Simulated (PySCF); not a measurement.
Aza analogues, biphenyl 2N. All species are isolated molecules in the gas phase. One relaxed conformer stands for each flexible species; it need not be the lowest. Strings in code marks are SMILES.

Computed with PBE-D3(BJ)/def2-TZVP // B3LYP-D3(BJ)/def2-SVP run with PySCF 2.14.0. All candidates: neutral, multiplicity 1. Excitations are Tamm–Dancoff values on a coarser integration grid. The basis has no diffuse functions, so Rydberg states are missing or too high.

```json
{
 "HOMO": "-5.69 eV",
 "LUMO": "-2.42 eV",
 "S1 excitation (TDA)": "3.34 eV"
}
```

**Question.** Say which member has these values.
A) `c1cc(-c2ccncc2)ccn1` (C–C–C–C torsion 34°)
B) `c1ccc(-c2ccccc2)cc1` (C–C–C–C torsion 37°)
C) `c1ccc(-c2ncccn2)cc1` (C–C–C–N torsion 180°)
D) `c1ccc(-c2ccncc2)nc1` (N–C–C–C torsion 1°)

**Answer.** C, `c1ccc(-c2ncccn2)cc1` (C–C–C–N torsion 180°). The others give `c1ccc(-c2ccncc2)nc1` (N–C–C–C torsion 1°): -5.81 eV, -2.63 eV, 3.31 eV; `c1ccc(-c2ccccc2)cc1` (C–C–C–C torsion 37°): -5.69 eV, -1.82 eV, 4.50 eV; `c1cc(-c2ccncc2)ccn1` (C–C–C–C torsion 34°): -6.05 eV, -2.71 eV, 3.49 eV
